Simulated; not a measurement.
Species: Ga I. Configuration: [Ar] 3d10 4s2 4d1 (not the ground configuration). Method: Dirac Kohn-Sham, PBE, spin-unpolarised, spherical densities, point nucleus; open shells fill j = l - 1/2 first; computed with a radial shooting solver on a logarithmic mesh with Libxc functionals.

Spin-orbit splittings of the eigenvalues, e(l+1/2) - e(l-1/2), with zeta = 2 splitting/(2l+1) and mean radii in bohr:

| shell | occ. | splitting (eV) | zeta (eV) | <r> j=l-1/2 | <r> j=l+1/2 |
|---|---|---|---|---|---|
| 2p | 6 | 27.66 | 18.44 | 0.1883 | 0.1918 |
| 3p | 6 | 3.625 | 2.416 | 0.6719 | 0.6827 |
| 3d | 10 | 0.4623 | 0.1849 | 0.8039 | 0.8102 |
| 4p | 0 | 0.1620 | 0.1080 | 2.916 | 2.963 |
| 4d | 1 | 0.001169 | 0.0004674 | 9.542 | 9.556 |

The run behind this needed 0.19 s of wall time on one thread of Arm Neoverse N1. The host was shared with other jobs.
